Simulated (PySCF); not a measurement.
Someone meant to run B3LYP/6-31G*, IEF-PCM(water) in PySCF on FMg (SMILES [F][Mg+]), charge +1, singlet, at a GFN2-xTB geometry (such geometries of metal compounds can be far from the true shape).

Here is a job for PySCF.
```python
from pyscf import gto, scf, dft, solvent

mol = gto.Mole()
mol.atom = '''
    Mg   -0.000000   -0.000000   -0.745979
    F     0.000000    0.000000    0.994639
'''
mol.basis = '6-31g*'
mol.charge = 1
mol.spin = 0
mol.verbose = 3
mol.build()

mf = dft.RKS(mol)
mf.xc = 'b3lyp'
mf = mf.PCM()
mf.with_solvent.method = 'IEF-PCM'
mf.with_solvent.eps = 1.78
mf.kernel()
```

What the program printed (banner, timings and long lists left out):

```
WARN: PCM is an experimental feature. It is still in testing.
Features and APIs may be changed in the future.

converged SCF energy = -299.731805692732
```

### Question
Why isn't this the intended calculation, and what should change?

### Answer
The optical dielectric constant of water was typed for the static one. The run ends without an error, but with the wrong result: -299.73181 Eh against -299.83169 Eh for the correct input (62.68 kcal/mol). Mend: 78.3553.
```diff
 mf.with_solvent.method = 'IEF-PCM'
-mf.with_solvent.eps = 1.78
+mf.with_solvent.eps = 78.3553
 mf.kernel()
```
